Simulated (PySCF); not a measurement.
**Dipole moment and polarisability of `COCP(C)CP`**

C4H12OP2.
Structure used (GFN2-xTB), in Å, numbered top down from 1:
```xyz
19
C4H12OP2 angstrom
C      1.8144    1.7995    0.3376
O      0.9850    0.9465    1.0838
C      0.9863   -0.3795    0.6299
P     -0.0261   -0.5434   -0.9406
C     -0.1641   -2.3879   -0.9461
C     -1.6586   -0.1271   -0.1536
P     -1.5934    1.4971    0.7811
H      1.5614    1.7670   -0.7293
H      1.6534    2.8050    0.7210
H      2.8676    1.5199    0.4597
H      2.0111   -0.7387    0.4502
H      0.5285   -0.9793    1.4241
H     -0.4262   -2.7761    0.0380
H     -0.9250   -2.6781   -1.6684
H      0.7883   -2.8099   -1.2631
H     -1.9561   -0.9163    0.5463
H     -2.4060   -0.0619   -0.9492
H     -1.1283    2.2425   -0.3031
H     -2.9220    1.8300    0.4742
```

Level: B3LYP/def2-SVPD (PySCF), static field, nuclei fixed, core orbitals frozen in the response. The polarisability tensor in these axes (au):

```
x   111.22  -3.07  -0.39
y    -3.07 118.92  11.42
z    -0.39  11.42  94.64
```

Question: Give the principal values, the mean and the anisotropy Δα = √{½[(α1 − α2)² + (α2 − α3)² + (α1 − α3)²]}.

Answer: Principal values 90.08, 110.55 and 124.14 au; mean 108.26 au = 16.04 Å³ = 17.85 × 10⁻⁴⁰ C²·m²/J; Δα = 29.70 au (27 % of the mean).

Question: What is the dipole moment, and where does it point?

Answer: (0.83, -1.51, -0.78) D, 1.90 D in size, pointing from the negative to the positive side. Measured along this direction, the outermost atoms are H19 at the negative end and H15 at the positive end.

Question: Along which axes do the principal values lie, and how far do the nuclei extend along each?

Answer: Largest value along (-0.23, 0.91, 0.35), where the nuclei span 5.66 Å; middle along (0.97, 0.20, 0.12), 5.61 Å; least along (-0.04, -0.37, 0.93), 3.06 Å. 

Question: What depolarisation ratio follows for Rayleigh scattering of linearly polarised light, taking the static tensor?

Answer: ρ = 3Δα²/(45ᾱ² + 4Δα²) = 2645.6/(527383 + 3527.4) = 0.00498.

Question: What would n − 1 = 2πNα be for an ideal gas of these molecules at 273.15 K and 1 atm, electronic part alone?

Answer: N = p/kT = 2.6868 × 10¹⁹ cm⁻³, so n − 1 = 2π × N × 16.04 × 10⁻²⁴ cm³ = 2708 × 10⁻⁶ at long wavelengths, for an ideal gas.

Question: How large is μ²/3kT at 250 K beside α?

Answer: In Gaussian units μ²/3kT = 34.72 Å³ against 16.04 Å³, a ratio of 2.16; the Debye molar polarisation (4π/3)N_A(α + μ²/3kT) is 128.0 cm³/mol, leaving out the vibrational part.

Isolated species at its GFN2-xTB geometry (one conformer only).

The TDDFT B3LYP/def2-SVPD run behind this (19 atoms in its input) needed 68 s of wall time on one thread (processor not recorded).
